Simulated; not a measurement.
H$_{3}$AlCl$_{3}$N, triplet, geometry from GFN2-xTB (such geometries of metal compounds can be far from the true shape) (a higher spin typed on purpose: for a closed-shell molecule this is an excited state).

The input:
Input:
```yaml
crystal:
  periodic: [false, false, false]
  atoms:
    - {symbol: Al, position_ang: [0.44995429, 0.59677202, -0.08863490]}
    - {symbol: Cl, position_ang: [2.38441460, -0.05748268, 0.40984578]}
    - {symbol: Cl, position_ang: [-0.93904492, -0.57811411, 1.26390162]}
    - {symbol: Cl, position_ang: [-1.91807668, 0.92714253, -0.65788456]}
    - {symbol: N, position_ang: [0.22167106, -1.18354875, -1.54703888]}
    - {symbol: H, position_ang: [-0.72345326, -1.33971007, -1.88885281]}
    - {symbol: H, position_ang: [0.52244395, -2.02105922, -1.05035149]}
    - {symbol: H, position_ang: [0.83592499, -1.06870318, -2.34893809]}
basis:
  gaussian:
    orbitals: STO-3G
magnetization: {spin_polarized: true, initial_magnetization: 2}
correlation: {method: ccsd_t, electrons: outside_noble_gas}
accuracy: high
```

Question: What does this run give for the T1 diagnostic, SCF-reference <S^2>, MP2 correlation energy, coupled-cluster correlation energy (without the perturbative part), total energy, number of basis functions?

Answer: 
| Quantity | Value |
|---|---|
| T1 diagnostic | 0.009 |
| SCF-reference <S^2> | 2.004 |
| MP2 correlation energy | -0.0757 Eh |
| coupled-cluster correlation energy (without the perturbative part) | -0.1008 Eh |
| total energy | -1658.449090 Ha |
| number of basis functions | 44 |
